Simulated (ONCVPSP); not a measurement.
**Pseudopotential generation for Ru: ONCV, LDA (Perdew-Wang 92), scalar-relativistic.**

ONCVPSP 4.0.1 input, shortened (lines: element, Z, core and valence counts, functional; n l f; lmax; l rc ep ncon nbas qcut; lloc lpopt rc5 dvloc0; l nproj debl; icmod fcfact rcfact), LDA (Perdew-Wang 92), scalar-relativistic:

```
  Ru 44.00    6    3  -001012      upf
    1    0    2.00
    2    0    2.00
    2    1    6.00
    3    0    2.00
    3    1    6.00
    3    2   10.00
    4    0    2.00
    4    1    6.00
    4    2    5.00
    2
    0    1.50    0.00    3    8   10.30
    1    1.90    0.00    4    8    8.00
    2    1.60    0.00    5   10    8.20
    4    4    1.35    4.00
    0    2    3.90
    1    2    1.30
    2    2    1.80
    4    0.70    0.00
```

In the s channel the program set the typed energies aside and used -4.084, 0.250 Ha. In the p channel the program set the typed energies aside and used -2.971, 0.050 Ha.

Question: Estimate the cutoffs (Ha) at which the residual kinetic energy of the hardest occupied pseudo-wave falls to 1 and 0.1 mHa per electron.

Answer: 32 Ha and 38 Ha.

Question: What does a ghost test show?

Answer: No bound ghost flagged; GHOST(+) flags only above 600 eV.

Question: Which valence shell sets the plane-wave cutoff?

Answer: 4s: 32 Ha for 1 mHa per electron, against 25 Ha for 4d.

Question: Tests: 4s2 4p6 4d7 5s1; 4s2 4p6 4d7; 4s2 4p6 4d6; 4s2 4p6 4d6 5s1. Which has the largest error in its energy relative to the reference configuration, and how large is it?

Answer: 4s2 4p6 4d7 5s1, with +7.4 meV (all-electron minus pseudo) on -56.89 eV.

Run time: the ONCVPSP run behind this took 5.7 s (wall time) on one thread (processor not recorded).
